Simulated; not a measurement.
A set of 12 reactions (isomerisation), with CCSD(T)/CBS values in kJ/mol:

```csv
reaction,ΔE
`[SiH3]CC=S` → `CC1[SiH2]S1`,-69.6
`COC1=NC1` → `N=CC1CO1`,-55.3
`CCC(=O)O` → `CO/C=C/O`,204.8
`CC1O[SiH2]1` → `OC1C[SiH2]1`,102.9
`C=C=CCF` → `FCC1=CC1`,83.9
`CC1O[SiH2]1` → `[SiH3]C1CO1`,109.2
`C=C=CCF` → `CC1C=C1F`,100.1
`COC1=NC1` → `NCC=C=O`,-119.8
`F[SiH2]C[SiH3]` → `C[SiH](F)[SiH3]`,10.1
`COC1=NC1` → `CC(O)C#N`,-185.3
`FC[SiH2][SiH3]` → `C[SiH](F)[SiH3]`,-247.4
`N=CB[SiH3]` → `CN1B[SiH2]1`,-153.1
```

Isolated molecules relaxed with PBE0-D4/def2-TZVP; ΔE leaves out vibrations. CBS: MP2 limit from def2 TZ/QZ plus the TZ coupled-cluster correction, frozen cores. DFT in def2-TZVPP. B3LYP here is the variant with VWN-RPA as its local correlation; programs differ in this. One conformer a species, not always the lowest.

(1) Give the mean, mean absolute and largest difference (level minus CCSD(T)/CBS, kJ/mol) for: r2SCAN-D4, ωB97X-V, ωB97M-V, PBE, PBE0, B3LYP, HF/def2-TZVPP, SCS-MP2/def2-TZVPP, CCSD(T)/def2-TZVPP, HF/def2-QZVPP, SCS-MP2/def2-QZVPP, HF/CBS(def2), MP2/CBS(def2), CCSD/CBS(def2). (An estimate is asked.)

The largest T1 diagnostic in the set is 0.016, for `[SiH3]CC=S` (customary mark 0.02).

CCSD(T)/CBS is a level of theory with its own doubt, and the functionals carry their triple-zeta basis error, so these figures describe this set and don't rank the functionals.

## Answers

(1) The calculation gave: 
| level | mean | mean absolute | largest |
| --- | --- | --- | --- |
| r2SCAN-D4 | 1.5 | 5.8 | 26.1 |
| ωB97X-V | 0.5 | 7.8 | 19.9 |
| ωB97M-V | 0.4 | 4.0 | 10.7 |
| PBE | 0.6 | 9.8 | 36.3 |
| PBE0 | -1.8 | 10.2 | 29.2 |
| B3LYP | 4.6 | 8.5 | 14.6 |
| HF/def2-TZVPP | 6.5 | 12.8 | 34.9 |
| SCS-MP2/def2-TZVPP | 0.9 | 4.8 | 7.5 |
| CCSD(T)/def2-TZVPP | 1.7 | 2.6 | 6.4 |
| HF/def2-QZVPP | 6.5 | 12.4 | 33.9 |
| SCS-MP2/def2-QZVPP | -0.1 | 4.4 | 7.2 |
| HF/CBS(def2) | 6.5 | 12.4 | 33.7 |
| MP2/CBS(def2) | -3.7 | 8.6 | -19.6 |
| CCSD/CBS(def2) | -0.4 | 1.5 | -4.5 |

Wall times of runs on species here (10 to 11 atoms): PBE0-D4/def2-TZVPP single point (19 runs), 1.3 to 5.5 s each; wB97X-V/def2-TZVPP single point (19 runs), 3.5 to 16 s each; B97M-V/def2-TZVPP single point (16 runs), 3.9 to 19 s each; MP2/def2-QZVPP single point (19 runs), 11 to 45 s each; PBE0-D4/def2-TZVP relaxation (19 runs), 13 s to 2.4 min each; PBE0-D4/def2-TZVP vibrational analysis (16 runs), 70 s to 4 min each. They ran on 2 to 4 threads of various AMD EPYC, Arm Neoverse and Intel Xeon processors (where recorded). Some hosts were shared with other jobs. The program was a development build.
